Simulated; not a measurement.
CH7BSSi can be A, `BS[SiH2]C`, or B, `[SiH3]CBS`.

Program: an electronic-structure code. Geometries: PBE0-D4/def2-TZVP. ΔE: electronic, gas phase. CCSD(T)/CBS adds triple-zeta CCSD(T) − MP2 to the extrapolated MP2 energy (def2 sets, frozen cores). Functionals use def2-TZVPP. B3LYP here is the variant with VWN-RPA as its local correlation; programs differ in this. Each species was taken in one conformer, which may not be the lowest.

Problem. Which isomer does CCSD(T)/CBS put lower? Give the gap. (An estimate is asked.)

Solution. Computed: A, by 9.5 kcal/mol.

Problem. Give E(B) − E(A) in kcal/mol with r2SCAN-D4, B3LYP, CCSD(T)/def2-SVP, CCSD(T)/def2-TZVPP, PBE-D4, BLYP-D4, HF/def2-TZVPP. (Estimate.)

Solution. The calculation gave: r2SCAN-D4 9.1, B3LYP 9.0, CCSD(T)/def2-SVP 5.6, CCSD(T)/def2-TZVPP 8.6, PBE-D4 8.5, BLYP-D4 8.6, HF/def2-TZVPP 10.2. None reverses the order clearly.

Problem. Does the order hold for the free energy at 298.15 K (harmonic terms from PBE0-D4)? (Estimate.)

Solution. The program gave: Yes: G(B) − G(A) = +8.4 kcal/mol, for one conformer each. Modes under 60 cm⁻¹, often nearly free rotors, make the harmonic entropy too high.

Largest T1 diagnostic: 0.013.

Leaving LDA and LC-ωPBE aside and taking each functional with its dispersion term where it has one, the values, not all of them listed here, spread over 1.0 kcal/mol, from CAM-B3LYP-D4 to BHLYP-D4. LDA lies −2.1 kcal/mol from PBE without D4. At CCSD(T), def2-SVP lies −3.9 kcal/mol from the extrapolated value and def2-TZVPP −0.9 kcal/mol.

Wall-clock times of runs on species here (11 atoms): BLYP-D4/def2-TZVPP single point (2 runs), 2.4 to 3.4 s each; PBE0-D4/def2-TZVPP single point (2 runs), 3.4 to 4.9 s each; r2SCAN-D4/def2-TZVPP single point (2 runs), 4.3 to 8 s each; CCSD(T)/def2-TZVPP single point (2 runs), 3.9 to 7.6 min each. They ran on 2 threads of Arm Neoverse V1 or Intel Xeon Platinum 8581C. The hosts were shared, so the times are rough. The program was a development build.
